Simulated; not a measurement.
Reactions of CH6OSSn, SMILES `C[O][SnH2][SH]`.

Calculated with an electronic-structure code (gas phase, PBE0-D4/def2-TZVP geometries, no zero-point term in ΔE). CCSD(T)/CBS adds triple-zeta CCSD(T) − MP2 to the extrapolated MP2 energy (def2 sets, frozen cores). This one scheme is used for every species, atoms too. For atomizations the MP2-based limit and the directly extrapolated one differ by several kJ/mol either way, and by 10 to 25 for some Ge, Se and Sn compounds, so smaller differences from it don't rank the levels. No spin–orbit coupling; open shells (•) take unrestricted orbitals. Spin–orbit coupling would lower the free atoms: a little for C, O, S; strongly for Sn. def2 core potentials past Kr. For Se, Sn outer-core shells are correlated without core-valence functions, so the limit isn't a true one: a few kJ/mol of doubt a bond, and 10 to 20 or more in all where bonds break to atoms. Scalar relativity is left out up to krypton. Each species was taken in one conformer, which may not be the lowest.

**Question.** Order these by ΔE at CCSD(T)/CBS, lowest first. (Estimate.)
A. `C[O][SnH2][SH]` + `C=CN[SiH3]` → `C=CN(C)[SiH3]` + `[OH][SnH2][SH]`
B. `C[O][SnH2][SH]` → C• + 6 H• + O• + S• + Sn•
C. `C[O][SnH2][SH]` + CH₃SH → `C[O][SnH2][S]C` + H₂S
D. `C[O][SnH2][SH]` → H• + `C[O][SnH][SH]`•
E. `C[O][SnH2][SH]` + H₂Se → `C[O][SnH2][SeH]` + H₂S
F. `C[O][SnH2][SH]` → `[CH2]` (triplet) + `[OH][SnH2][SH]`
G. `C[O][SnH2][SH]` + `[CH3]`• → `C[O][SnH][SH]`• + CH₄
H. `C[O][SnH2][SH]` → `[SH][SnH3]` + `C=O`

**Answer.** G (-142.3 kJ/mol), A (-35.9 kJ/mol), E (-19.8 kJ/mol), C (+5.7 kJ/mol), H (+135.4 kJ/mol), D (+330.0 kJ/mol), F (+377.5 kJ/mol), B (+3157.2 kJ/mol).

Largest T1 diagnostic: 0.018, for `C[O][SnH][SH]`•.

Wall times of runs on species here (3 to 14 atoms): PBE0-D4/def2-TZVP relaxation (15 runs), 0.6 to 80 s each on 2 to 4 threads, plus one NVIDIA H100 GPU for 3 of the runs; PBE0-D4/def2-TZVP vibrational analysis (13 runs), 1.7 s to 7.6 min each on 2 to 4 threads, plus one NVIDIA H100 GPU for one of the runs. They ran on various AMD EPYC and Intel Xeon processors (where recorded). Some hosts and some GPUs were shared, so the times are rough. The program was a development build.
